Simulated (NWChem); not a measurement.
|  | SMILES | formula | geometry optimised at |
|---|---|---|---|
| A | F[C]=C | C2H2F, doublet | PBE0/def2-SVP, spin-unrestricted |
| B | F[B]B(F)F | B2F3, doublet | PBE0/def2-SVP, spin-unrestricted |
| C | F[C](F)F | CF3, doublet | PBE0/def2-SVP, spin-unrestricted |
| D | [O]=[Al] | AlO, doublet | PBE0/def2-SVP, spin-unrestricted |

Rank by dipole moment, lowest first, as NWChem gives it at B3LYP/6-31G*. Flexible species stand in one conformer each, which need not be the lowest.

C (0.18 D), A (0.76 D), B (1.04 D), D (3.56 D)
